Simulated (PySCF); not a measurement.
NICS in isomers of C6H10N2Si.

Probes without a nucleus sit at each ring's centroid and 1 Å off its mean plane on both sides; NICS is minus the shielding there, NICSzz its component along the normal. Level: GIAO PBE0/pcSseg-1 (PySCF, non-relativistic, gas phase) on the GFN2-xTB geometries, one conformer each. Atom numbers follow the mapped SMILES.

Question: Order these rings by mean NICS(1)zz, lowest (most negative) first (ppm).
A. ring C3–C4–C5–C6–N8–N9 in `[CH3:1][CH2:2][c:3]1[cH:4][cH:5][c:6]([SiH3:7])[n:8][n:9]1`
B. ring Si3–C6–C7–C8–N9 in `[CH:1]#[C:2][Si@@:3]1([NH:4][CH3:5])[CH:6]=[CH:7][CH2:8][NH:9]1`
C. ring C4–C5–C6–Si7 in `[CH3:1][N:2]([CH3:3])[C@@H:4]1[CH:5]=[CH:6][Si@@H:7]1[C:8]#[N:9]`
D. ring C1–C2–N3–C8–N9 in `[cH:1]1[cH:2][n:3]([C@@H:4]2[CH2:5][CH2:6][SiH2:7]2)[cH:8][n:9]1`
E. ring C3–Si4–C5 in `[CH3:1][NH:2][C@@H:3]1[SiH2:4][C@:5]12[CH2:6][C@@H:7]2[C:8]#[N:9]`
F. ring C3–C4–C5–C6–Si9 in `[CH3:1][NH:2][C@@H:3]1[CH:4]=[CH:5][C@@H:6]([C:7]#[N:8])[SiH2:9]1`

Answer: D (-29.6), A (-27.0), E (-13.5), B (-5.3), F (-2.4), C (2.7).

| SMILES | ring | NICS(0) | NICS(1) | NICS(1)zz | HOMA | rms pucker (Å) | ring atoms with four or more neighbours |
| --- | --- | --- | --- | --- | --- | --- | --- |
| c1cn([C@@H]2CC[SiH2]2)cn1 | 5-membered ring with 2 N; formal bonds all aromatic | -12.7 | -11.0 | -29.6 | 0.92 | 0.00 | 0 |
| CCc1ccc([SiH3])nn1 | 6-membered ring with 2 N; formal bonds all aromatic | -4.9 | -11.2 | -27.0 | 0.98 | 0.00 | 0 |
| CN[C@@H]1[SiH2][C@]12C[C@@H]2C#N | 3-membered ring with Si; formal bonds all single | -23.9 | -6.6 | -13.5 | – | 0.00 | 3 |
| C#C[Si@@]1(NC)C=CCN1 | 5-membered ring with N and Si; formal bonds 1 double, 4 single | -5.0 | -3.8 | -5.3 | – | 0.05 | 2 |
| CN[C@@H]1C=C[C@@H](C#N)[SiH2]1 | 5-membered ring with Si; formal bonds 1 double, 4 single | -2.9 | -3.5 | -2.4 | – | 0.03 | 3 |
| CN(C)[C@@H]1C=C[Si@@H]1C#N | 4-membered ring with Si; formal bonds 1 double, 3 single | 1.2 | -2.7 | 2.7 | – | 0.01 | 2 |

NICS(0) gives another order. The isotropic NICS(1) gives another order. HOMA uses Krygowski's 1993 parameters; it is left out where a ring has a four-coordinate atom, a triple bond, no multiple bond or a kind of bond without parameters. NICS(1) and NICS(1)zz are means over the two faces.

Run times: 6 timed runs behind this (PBE0/pcSseg-1 NMR shielding; inputs of 19 atoms) took 54 to 87 s of wall time each (median 70 s), on one thread of Arm Neoverse N1 or Intel Xeon Platinum 8375C. The hosts were shared with other jobs.
